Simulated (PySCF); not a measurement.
A PySCF script (with the pyscf-properties extension) for the NMR shieldings of SMILES C[SiH](C)[S][GeH2][SiH3], C₂H₁₂GeSSi₂, on a GFN2-xTB geometry:

```python
import basis_set_exchange as bse
import numpy as np
from pyscf import gto, dft
from pyscf.prop import nmr

atoms = """
C    -2.636209   -1.326661   -1.118690
Si   -1.015689   -0.738872   -0.336012
C    -1.303591    0.679235    0.895680
S     0.232996   -0.100525   -1.982518
Ge    1.776564    1.107927   -0.935908
Si    2.934931    0.078329    0.836375
H    -2.452866   -2.138686   -1.815109
H    -3.126116   -0.529083   -1.670141
H    -3.324843   -1.684551   -0.360083
H    -0.303029   -1.841017    0.327744
H    -2.034908    0.399261    1.647702
H    -1.669750    1.569792    0.390559
H    -0.383635    0.949215    1.411141
H     1.105530    2.428124   -0.562568
H     2.649008    1.537172   -2.103983
H     3.504510    1.122132    1.685988
H     4.008911   -0.768455    0.322807
H     2.029426   -0.737020    1.648722
"""
names = dict.fromkeys(["C", "Si", "S", "Ge", "H"], "pcSseg-1")
basis = {el: gto.basis.parse(bse.get_basis(n, elements=[el], fmt="nwchem")) for el, n in names.items()}
mol = gto.M(atom=atoms, basis=basis, charge=0, verbose=0)
mf = dft.RKS(mol, xc="PBE0")
mf.grids.level = 2
mf.grids.alignment = dft.numint.BLKSIZE   # the property module wants whole blocks of grid points
mf.conv_tol = 1e-9
mf.kernel()

calc = nmr.RKS(mf)   # GIAO
C = mf.mo_coeff
Co = C[:, mf.mo_occ > 0]
resp = mf.gen_response(singlet=True, hermi=2)
def vind(x):   # induced exchange potential for any number of trial vectors
    d = np.einsum("pi,xij,qj->xpq", C, 2 * x.reshape(-1, C.shape[1], Co.shape[1]), Co, optimize=True)
    return np.einsum("xpq,pi,qj->xij", resp(d - d.transpose(0, 2, 1)), C, Co, optimize=True).ravel()
mo1, _ = nmr.rhf.solve_mo1(calc, with_cphf=vind)
sigma = calc.kernel(mo1)
for i, s in enumerate(sigma):   # ppm
    print("%2d %-2s %9.2f" % (i, mol.atom_pure_symbol(i), np.trace(s) / 3))
```

**Question.** What are the results?

**Answer.** 
```
 0 C     186.64
 1 Si    351.20
 2 C     185.27
 3 S     804.34
 4 Ge   1520.01
 5 Si    463.18
 6 H      31.22
 7 H      31.29
 8 H      31.52
 9 H      26.48
10 H      31.47
11 H      31.40
12 H      31.22
13 H      26.80
14 H      26.95
15 H      28.22
16 H      28.10
17 H      27.86
```

These numbers come from an equivalent density-fitted implementation of the same equations, which agrees with the script to about 0.01 ppm for H and up to a few tenths of a ppm for heavy atoms, so last digits may differ.

Relativistic effects, spin–orbit coupling among them, are left out; they matter for Ge and for the light atoms bonded to it.

Size and cost of the density-fitted run: 207 basis functions, 92 s wall time on 1 thread of an Arm Neoverse N1, shared host; peak memory 0.91 GiB.
